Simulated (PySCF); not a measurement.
**Finite-field polarisability of I(2+) (iodine, charge +2)**

[Kr] 4d10 5s2 5p3, high-spin 4S determinant. Calculation: PySCF 2.14, in aug-cc-pVQZ-PP with ECP28MDF (7s7p5d3f2g, 92 functions); a scalar-relativistic core potential. Frozen: 4s2 4p6 4d10. Energy changes in a uniform field (μhartree):

```tsv
axis	F (au)	HF	MP2	CCSD	CCSD(T)
x	0.0038	-101.291	-100.403	-100.615	-100.646
x	0.0076	-405.218	-401.668	-402.516	-402.641
```

(1) Derive α along x at CCSD(T) from the two fields.

(2) And the mean polarisability at each level?

Results:

(1) With ΔE = −αF²/2 − γF⁴/24, α = −(16 ΔE(F) − ΔE(2F))/(6F²) = 13.94 bohr³.

(2) HF 14.03, MP2 13.91, CCSD 13.94, CCSD(T) 13.94 bohr³.
